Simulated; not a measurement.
A nudged elastic band was laid between two geometries of C$_{2}$H$_{7}$NOSSi$_{2}$ (14 atoms, charge 0, multiplicity 1).

The calculation used an electronic-structure code, RKS revPBE-D4/6-31G.

- movable images: 5
- climbing image: yes
- spring: 5.0 eV/Å²
- optimiser: quadratic models (default)
- start path: through a guess of the saddle point
- force threshold: 0.03 eV/Å
- iteration limit: 22
- end points: relaxed

Initial state:

```xyz
14
Properties=species:S:1:pos:R:3
O 0.681 -2.330 -0.196
Si -0.041 -0.830 0.375
S -1.142 -1.119 2.332
C -1.369 0.016 -0.805
N -0.952 1.361 -1.292
C 0.202 1.862 -0.964
Si 1.488 0.930 0.186
H 0.096 -3.120 -0.281
H -0.058 -1.490 3.119
H -1.555 -0.615 -1.694
H -2.338 0.130 -0.289
H 0.432 2.858 -1.369
H 1.769 1.707 1.451
H 2.773 0.612 -0.543
```

Final state:

```xyz
14
Properties=species:S:1:pos:R:3
O 0.166 -2.416 -0.503
Si -0.153 -0.891 0.314
S -1.106 -1.165 2.353
C -1.416 0.042 -0.848
N -0.964 1.397 -1.256
C 0.199 1.851 -0.895
Si 1.455 0.824 0.212
H 0.759 -3.072 -0.071
H 0.049 -1.078 3.119
H -1.562 -0.564 -1.761
H -2.404 0.145 -0.369
H 0.462 2.860 -1.244
H 1.768 1.532 1.512
H 2.734 0.506 -0.533
```

(1) Which bonds break or form, and what moves?

(2) What energy profile does the band end with?

(3) What is the geometry of the highest image?

(4) What are the harmonic wavenumbers there?

Answers

(1) No bond is made or broken. The dihedral H8–O1–Si2–S3 goes from 53 to -59°.

(2) It converged. The highest image is number 3 of 0 to 6, 1.2 kcal/mol above the first end and 0.7 kcal/mol above the last; the last end lies 0.5 kcal/mol above the first. A vibrational analysis at the climbing image gives one clearly imaginary mode, 228i cm⁻¹: a first-order saddle point. Limits of this set-up: no polarisation functions.

| image | path coordinate (Å) | energy (kcal/mol) | dihedral H8–O1–Si2–S3 (°) |
| --- | --- | --- | --- |
| 0 | 0.00 | 0.0 | 53 |
| 1 | 0.36 | 0.0 | 51 |
| 2 | 0.71 | 0.5 | 31 |
| 3 | 1.07 | 1.2 | -8 |
| 4 | 1.34 | 0.8 | -36 |
| 5 | 1.61 | 0.5 | -55 |
| 6 | 1.89 | 0.5 | -59 |

(3) 
```xyz
14
Properties=species:S:1:pos:R:3
O 0.395 -2.422 -0.396
Si -0.081 -0.877 0.290
S -1.107 -1.120 2.297
C -1.363 0.021 -0.889
N -0.993 1.426 -1.203
C 0.161 1.908 -0.845
Si 1.486 0.869 0.163
H 0.306 -3.240 0.142
H 0.030 -1.155 3.095
H -1.417 -0.538 -1.840
H -2.378 0.024 -0.459
H 0.367 2.949 -1.129
H 1.857 1.549 1.461
H 2.724 0.577 -0.656
```

(4) 228i, 43, 110, 144, 182, 203, 232, 311, 318, 382, 448, 480, 534, 566, 575, 638, 684, 704, 767, 789, 858, 878, 890, 907, 1185, 1231, 1317, 1431, 1573, 2111, 2139, 2453, 3004, 3061, 3075, 3617 cm⁻¹.

Run time: 7.3 min on 1 thread of Intel(R) Xeon(R) Platinum 8375C CPU @ 2.90GHz (Ice Lake) (shared host), peak memory 0.17 GiB.
